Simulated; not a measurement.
## Redistribution: C2H2FI + C3H3F3 → C2H3I + C3H2F4

Species: C2H2FI `C=C(F)I`, singlet; C3H3F3 `FC1C(F)C1F`, singlet; C2H3I (vinyl iodide) `C=CI`, singlet; C3H2F4 `FC1C(F)C1(F)F`, singlet. The partners trade F for H; both sit on C, so the bond types are kept.

Shapes, held fixed at every level: PBE0-D4/def2-TZVP. Programs: an electronic-structure code. The zero-point and thermal change to 298 K, harmonic and unscaled (PBE0-D4/def2-TZVP), is -0.7 kJ/mol.

(1) Estimate ΔH(298 K) of this reaction.

Answers

(1) The highest level, CCSD(T)/def2-TZVPP, gives ΔH(298 K) = -13.2 kJ/mol; the levels span -21.1 to -4.5. The column of differences is taken from that level and isn't an error. No measured value is set beside it here. For atoms past krypton def2 sets carry core potentials with scalar relativity. Outer-core shells of I are correlated, in sets that cover them unevenly.

| level | kind | ΔH(298 K) (kJ/mol) | less CCSD(T)/def2-TZVPP |
| --- | --- | --- | --- |
| PBE-D4/def2-TZVPP | GGA | -4.5 | +8.7 |
| BHLYP-D4/def2-TZVPP | global hybrid | -11.0 | +2.2 |
| wB97M-V/def2-TZVPP | range-separated hybrid | -9.4 | +3.8 |
| MP2/def2-SVP | perturbation theory | -19.6 | -6.4 |
| MP2/def2-TZVPP | perturbation theory | -11.3 | +1.9 |
| CCSD(T)/def2-SVP | coupled cluster or CI | -21.1 | -7.9 |
| CCSD(T)/def2-TZVPP | coupled cluster or CI | -13.2 | 0.0 |

Timing: 24 timed runs behind this (inputs of 6 to 9 atoms) needed 1.2 s to 5.3 min of wall time each (median 6 s), on 2 to 4 threads of Arm Neoverse V1 (where recorded). Some hosts were shared with other jobs. The program was a development build.
